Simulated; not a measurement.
Results of a calculation; reference values are marked as such.
Spin polarisation of the 7s1 shell in neutral roentgenium. Start: [Rn] 5f14 6d10 7s(up 0.5, down 0.5); electrons of 7s are moved from spin down to spin up, other shells keep equal spins. Level of theory: scalar-relativistic Kohn-Sham, PBEsol, spin-polarised, spherical densities, finite nucleus; Fermi nuclear charge, rms radius of each element as measured or else 0.836 A^(1/3) + 0.57 fm (a radial shooting solver on a logarithmic mesh with Libxc functionals).

moment (Bohr magnetons)  E - E(0) (eV)  e(7s up) (eV)  e(7s down) (eV)  6d down minus up (eV)  6p down minus up (eV)  5f down minus up (eV)
0                                0.000         -8.371           -8.371                 0.000                 0.000                  0.000
0.25                            -0.010         -8.448           -8.290                  0.095                  0.018                  0.007
0.5                             -0.039         -8.521           -8.205                  0.190                  0.036                  0.014
0.75                            -0.089         -8.592           -8.117                  0.285                  0.054                  0.022
1                               -0.158         -8.659           -8.025                  0.380                  0.072                  0.029

At moment 1 the spin-polarisation energy is -0.158 eV and the 7s exchange splitting 0.634 eV, that is 0.634 eV per Bohr magneton; E = -I m^2/4 would give I = 0.632 eV.

Cost: 5 timed runs behind this needed 0.47 s of wall time each, on one thread (processor not recorded).
